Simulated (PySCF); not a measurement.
CH$_{3}$Cl$_{3}$Sn, charge -1, doublet, at a GFN2-xTB geometry (such geometries of metal compounds can be far from the true shape) (a state made from the parent by changing its charge; the spin is typed, not shown lowest) (all electrons, no relativity) (in this run its highest filled SCF level lies above zero, so its values depend strongly on the basis, on diffuse functions most of all). Base run: B3LYP/STO-3G (PySCF).

Here is a job for PySCF.
```python
from pyscf import gto, scf, dft

mol = gto.M(
    atom='''
C    -2.80617644   -0.40162275    0.12082347
Sn   -0.24461394   -0.03500939    0.01053216
Cl    0.89982516   -1.44031537   -1.75298602
Cl    0.41061725    2.34994459   -0.51604998
Cl    0.94662883   -0.58659495    2.17185494
H    -2.94846383   -1.38425721    0.54586184
H    -3.19286124    0.38524350    0.75152957
H    -3.16113030   -0.33236290   -0.89686246
''',
    basis='sto-3g',
    charge=-1,
    spin=1,
    verbose=4,
)

mf = dft.UKS(mol)
mf.xc = 'b3lyp'
mf.kernel()
```

Each row names what was changed in the base input (with any setting that the change needs).

```csv
change,ΔE vs base (kcal/mol),<S^2>,SCF cycles,outcome
base,0.000,0.758,10,converged
charge = 1; multiplicity = 2; reference = restricted open-shell,171.0,0.750,14,converged
charge = -1; multiplicity = 6; reference = restricted open-shell,-,-,35,not converged
charge = -2; multiplicity = 1,186.3,0.000,9,converged
charge = -1; multiplicity = 6,325.3,8.752,13,converged
reference = restricted open-shell,0.70,0.750,10,converged
charge = 1; multiplicity = 2,170.3,0.765,16,converged
charge = 0; multiplicity = 3,56.31,2.006,15,converged
charge = -1; multiplicity = 4,150.0,3.753,24,converged
charge = -1; multiplicity = 4; reference = restricted open-shell,150.5,3.750,27,converged
charge = 0; multiplicity = 1,-29.52,0.000,8,converged
```

Open shells are given as the SCF converged; they aren't shown to be the lowest states, and a large step between rows can be another state.

All states are at the same geometry, so the differences are vertical. Another spin state of an ion may lie lower. Anions depend strongly on diffuse functions, and one that lies above the neutral species isn't bound at this level. A row whose <S^2> is well above S(S+1) is a mixture of spin states.
